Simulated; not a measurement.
Ionisation of the thorium ion Th2+, [Rn] 5f1 6d1, to [Rn] 5f1 as the strength of local exchange is varied. Method: Dirac Kohn-Sham, Slater X-alpha exchange (alpha = 2/3 is LDA exchange), no correlation, spin-unpolarised, spherical densities, point nucleus; open shells are shared between the two j in proportion to 2j + 1; computed with a radial shooting solver on a logarithmic mesh with Libxc functionals.

[
 {"alpha": "0.551", "E(Th2+) (hartree)": "-26437.3173", "exchange (hartree)": "-359.5767", "IE (eV)": "15.497", "-e of the level emptied (eV)": "11.661 (6d5/2)", "<r> of it (bohr)": "3.089"},
 {"alpha": "0.667", "E(Th2+) (hartree)": "-26513.1267", "exchange (hartree)": "-436.5305", "IE (eV)": "16.548", "-e of the level emptied (eV)": "12.587 (6d5/2)", "<r> of it (bohr)": "2.972"},
 {"alpha": "0.7", "E(Th2+) (hartree)": "-26534.7329", "exchange (hartree)": "-458.5017", "IE (eV)": "16.859", "-e of the level emptied (eV)": "12.863 (6d5/2)", "<r> of it (bohr)": "2.940"},
 {"alpha": "0.811", "E(Th2+) (hartree)": "-26607.5378", "exchange (hartree)": "-532.6619", "IE (eV)": "17.941", "-e of the level emptied (eV)": "13.831 (6d5/2)", "<r> of it (bohr)": "2.838"},
 {"alpha": "0.861", "E(Th2+) (hartree)": "-26640.3978", "exchange (hartree)": "-566.1968", "IE (eV)": "18.446", "-e of the level emptied (eV)": "14.286 (6d5/2)", "<r> of it (bohr)": "2.795"},
 {"alpha": "0.892", "E(Th2+) (hartree)": "-26660.7913", "exchange (hartree)": "-587.0288", "IE (eV)": "18.765", "-e of the level emptied (eV)": "14.574 (6d5/2)", "<r> of it (bohr)": "2.769"},
 {"alpha": "0.972", "E(Th2+) (hartree)": "-26713.4912", "exchange (hartree)": "-640.9314", "IE (eV)": "19.606", "-e of the level emptied (eV)": "15.337 (6d5/2)", "<r> of it (bohr)": "2.704"}
]

NIST Atomic Spectra Database: 18.32 +/- 0.05 eV (semi-empirical). The Delta-SCF value meets it near alpha = 0.85. Spin polarisation and multiplet splitting are left out, so open shells lie too high by an amount that depends on their filling. Sharing an open shell by 2j + 1 raises it above the true ground level by a part of the spin-orbit splitting, which enters the differences from NIST.

Beside tabulated values, note that spin-unpolarised runs miss the spin-polarisation part of the exchange energy of open shells.

Time and hardware: 14 timed runs behind this took 0.18 to 0.22 s of wall time each (median 0.2 s), on one thread (processor not recorded).
